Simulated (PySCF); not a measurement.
Species: Hf(C5H4SiH3)Cl3, C₅H₇Cl₃HfSi (singlet state).
Z-matrix (Å and degrees, PBE0-D3(BJ)/def2-SVP geometry), rows numbered from 1:
```
Hf
C   1  2.4784
Si  2  1.8806  1  119.98
C   2  1.4278  1   73.82  3   123.53
C   4  1.4115  1   74.23  2  -116.07
C   5  1.4200  1   73.43  4  -115.24
C   6  1.4119  1   72.97  5  -115.12
H   3  1.4905  2  108.94  1   -61.38
H   3  1.4935  2  109.29  1   179.07
H   3  1.4903  2  109.15  1    59.44
H   4  1.0901  1  117.68  2   121.54
H   5  1.0899  1  118.14  4   122.45
H   6  1.0899  1  118.13  5   122.35
H   7  1.0898  1  117.66  2  -121.69
Cl  1  2.3558  2   96.84  4    70.28
Cl  1  2.3533  2  142.13  4   -56.84
Cl  1  2.3538  2   97.28  4   176.90
```

Jobs on this species (17 atoms, 174 electrons) with PySCF (density fitting). Hardware of each: Arm Neoverse V2, one thread, no GPU (shared host). Other jobs ran on the host; a repeat could differ by tens of per cent or more. Peak memory is the resident size of the whole Python process, interpreter and libraries included.

```
                level and settings                                                                                                   work  basis functions  SCF cycles  wall time  peak memory
   PBE0/pcSseg-1 (def2-TZVP on Hf)     shieldings, ring-centre shieldings, charges and field gradients, density and orbital grids written              256           ?          ?            ?
PBE0-D3(BJ)/def2-SVP, grid level 1                                           geometry optimisation from a GFN2-xTB start shaken at random              209           ?          ?            ?
  B3LYP/pcSseg-1 (def2-TZVP on Hf)                                                                     shieldings, ring-centre shieldings              256          13       73 s      1.5 GiB
                   B3LYP/def2-SVPD  10 singlets by full TDDFT, 4 Tamm–Dancoff triplets, polarisability, density and orbital grids written              296          13    2.5 min      1.5 GiB
```

Problem. Fill in the missing figures.

Solution. 
- PBE0/pcSseg-1 (def2-TZVP on Hf); shieldings, ring-centre shieldings, charges and field gradients, density and orbital grids written: 94 s, 1.6 GiB, 12 SCF cycles
- PBE0-D3(BJ)/def2-SVP, grid level 1; geometry optimisation from a GFN2-xTB start shaken at random: 6.5 min, 1.2 GiB, 75 SCF cycles

Problem. What do all jobs in the table cost together?

Solution. About 12 min; the longest takes about 55 % of that, and about 5.3 times as long as the shortest.
